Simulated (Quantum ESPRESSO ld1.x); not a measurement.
Results of a calculation; reference values are marked as such.
One sound ld1.x (Quantum ESPRESSO 7.5) input for the nobelium ion No3+ gives E = -32781.2583 hartree in 38 iterations:

```
 &input
    zed=102.0,
    iswitch=1,
    rel=0,
    dft='PW',
    config='[Rn] 5f13',
    prefix='ld1',
    max_out_wfc=37,
    file_charge='ld1.rho',
 /
```

Changed or added lines, one case at a time, and what came of them:

- config='[Rn] 5f': refused. The program stops in el_config with "no occupancy field?": each term needs its occupation.
- config='[Rn] 5f13 8s1': refused. The program stops in el_config with "wrong main quantum number": the config string takes n from 1 to 7 alone.
- lsd=1 dft='BLYP': silently wrong. The run ends normally, but in this build (ld1.x 7.5) Etot and Exc of a spin-polarised run lack the gradient corrections of exchange and correlation and come out near their LSDA values (nitrogen, PBE: -54.132 hartree against -54.536 from two other codes). The eigenvalues and orbitals are those of the GGA; the energies must not be used.
- config='[Rn] 5f13 5g1': refused. The program stops in el_config with "l not found:G": the config string knows s, p, d and f alone.
- zval=1: refused. The program stops in ld1_readin with "reading input namelist": the namelist holds a keyword that &input does not know.
- dx=0.003: refused. The program stops in do_mesh with "ndmx is too small": the mesh holds 3500 points at most, so dx, xmin and rmax must fit that.
- rel=4: refused. The program stops in ld1_readin with "wrong rel": rel takes 0, 1 or 2.
